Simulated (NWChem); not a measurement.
```tsv
	SMILES	formula	geometry optimised at
A	[Si](I)O	SiHOI, singlet	PBE0/def2-SVP
B	O[Si]Br	SiHOBr, singlet	PBE0/def2-SVP
C	F[Si]O	SiHOF, singlet	PBE0/def2-SVP
D	N[Si][SiH3]	Si2NH5, singlet	PBE0/def2-SVP
```

Question: Rank by vertical ionisation energy (ΔSCF), lowest first, as NWChem gives it at B3LYP/def2-SVP; def2 core potentials past Kr. Flexible species stand in one conformer each, which need not be the lowest.

Answer: D (8.09 eV), A (9.07 eV), B (9.45 eV), C (10.43 eV)
